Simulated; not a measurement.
Ideal-gas functions of `[CH3][Ta](=[NH])([Cl])[Cl]` at 298.15 K and 1 bar, from a frequency run at PBE0-D4/def2-TZVP.

Molar mass 281.9 g/mol, point group Cs (symmetry number 1), electronic degeneracy 1, moments of inertia 220.21, 351.237, 419.859 u Å². Harmonic wavenumbers (cm⁻¹, unscaled): 94, 125, 125, 142, 201, 217, 385, 398, 539, 541, 551, 577, 663, 1015, 1199, 1408, 1415, 3023, 3113, 3123, 3678.

Use S(trans) = R[1.5 ln M + 2.5 ln T − 1.1517]; rotational temperatures θ = 24.2544 K / I; S(rot) = R[ln(√π/σ · √(T³/θAθBθC)) + 1.5]; for each mode x = 1.438777 ν̃/T, S = R[x/(eˣ − 1) − ln(1 − e⁻ˣ)] and H = RT x/(eˣ − 1); 1 cm⁻¹ = 0.0119627 kJ/mol; R = 8.31446 J/(mol·K).

Task: By hand: the entropy, in J/(mol·K).

Result: Translation 179.2. Rotation: θ = 0.1101, 0.0691, 0.0578 K, giving 120.4. Vibration, mode by mode: 14.96, 12.64, 12.64, 11.62, 8.89, 8.30, 4.27, 4.06, 2.37, 2.36, 2.27, 2.05, 1.48, 0.37, 0.17, 0.07, 0.07, 0.00, 0.00, 0.00, 0.00, in all 88.6. Electronic 0.0. Sum 388.2 J/(mol·K).

Task: By hand: H − E and G − E in kJ/mol, counted from the electronic energy.

Result: Zero-point energy ½ × 22532 × 0.0119627 = 134.8; thermal vibration 14.3; translation, rotation and pV give 4 RT = 9.9. H − E = 159.0 kJ/mol, and G − E = 159.0 − 298.15 × 388.2/1000 = 43.3 kJ/mol.

Vibration gives 23 % of the entropy, 51.9 J/(mol·K) of it from the modes under 150 cm⁻¹: soft modes count most, and the harmonic formula is weakest for them. The sum counts one conformer and one mirror image; others add a mixing term.

Wall-clock times of runs on this molecule (9 atoms): PBE0-D4/def2-TZVP relaxation, 35 s; PBE0-D4/def2-TZVP vibrational analysis, 3.3 min. They ran on 4 threads (processor not recorded). The program was a development build.
